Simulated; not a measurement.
`BC[SiH2]O` + `O[SiH](Cl)Cl` → `O[SiH2]O[SiH](Cl)Cl` + `BC`  (ligand exchange at the Si–C bond)

Gas-phase electronic energies from the program, PBE0-D4/def2-TZVP geometries. CCSD(T)/CBS adds triple-zeta CCSD(T) − MP2 to the extrapolated MP2 energy (def2 sets, frozen cores). This one scheme is used for every species. Each species was taken in one conformer, which may not be the lowest.

```tsv
species	HF/def2-QZVPP energy (Eh)
`BC[SiH2]O`	-430.55032
`O[SiH](Cl)Cl`	-1284.23803
`O[SiH2]O[SiH](Cl)Cl`	-1649.36849
`BC`	-65.47124
```

Question: Work out ΔE.

Answer: ΔE = (-1649.36849) + (-65.47124) − (-430.55032) − (-1284.23803) = -0.05138 Eh = -134.9 kJ/mol. CCSD(T)/CBS gives -112.8 kJ/mol.

Largest T1 diagnostic among the species: 0.011.

From PBE to PBE0 (25 % exact exchange), in def2-TZVPP and without D4, ΔE moves by −6.4 kJ/mol. In def2-TZVPP, CCSD(T) changes the Hartree–Fock value by +20.6 kJ/mol (the triples alone add +3.0 kJ/mol) and MP2 changes it by +20.4 kJ/mol.

Wall-clock times of runs on species here: PBE0-D4/def2-TZVP vibrational analysis (2 runs), 38 s to 2.2 min each. They ran on 2 threads of AMD EPYC 7B13 (where recorded). Some shared hosts; development build.
